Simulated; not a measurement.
Input file:

```yaml
crystal:
  periodic: [false, false, false]
  atoms:
    - { symbol: Si, position_ang: [-1.0527, 1.0897, -0.824] }
    - { symbol: "N", position_ang: [-0.5642, -0.9373, -0.4433] }
    - { symbol: H, position_ang: [-0.2426, 1.5441, -1.9423] }
    - { symbol: H, position_ang: [-1.5839, 1.6227, 0.4216] }
    - { symbol: H, position_ang: [-2.3158, 0.7099, -1.5295] }
    - { symbol: H, position_ang: [1.2041, 0.5934, 0.7512] }
    - { symbol: F, position_ang: [0.6666, 1.475, 0.128] }
    - { symbol: H, position_ang: [0.441, -1.0042, 0.4435] }
    - { symbol: "N", position_ang: [1.458, -0.6258, 1.2282] }
    - { symbol: H, position_ang: [-1.3894, -1.4095, -0.1056] }
    - { symbol: H, position_ang: [-0.2824, -1.3623, -1.3139] }
    - { symbol: H, position_ang: [2.362, -0.9822, 0.9687] }
    - { symbol: H, position_ang: [1.2991, -0.7135, 2.2174] }
magnetization:
  spin_polarized: true
basis:
  gaussian: { orbitals: def2-SVP }
hamiltonian:
  xc: r2scan
relax:
  f_tol: 0.15
  max_steps: 25
  restrain:
    - { distance: [0, 6], at: 1.68, k: 30.0 }
    - { distance: [5, 8], at: 1.02, k: 30.0 }
    - { distance: [7, 1], at: 1.02, k: 30.0 }
    - { distance: [0, 1], at: 3.12, k: 30.0 }
    - { distance: [5, 6], at: 2.18, k: 30.0 }
    - { distance: [7, 8], at: 2.32, k: 30.0 }
output:
  orbitals: {}
```

Run as:

```bash
$ dft run input.yaml --threads 4 --pin off --max-ram 5120MiB --backend cpu --events-out ev --progress --plain --runs-dir out
```

Hardware: 4 threads of Arm Neoverse N1 (shared host).

Problem. Roughly how long does this run take, and how much memory?

Solution. 96 s, with a peak of 0.24 GiB, for 19 ionic steps.
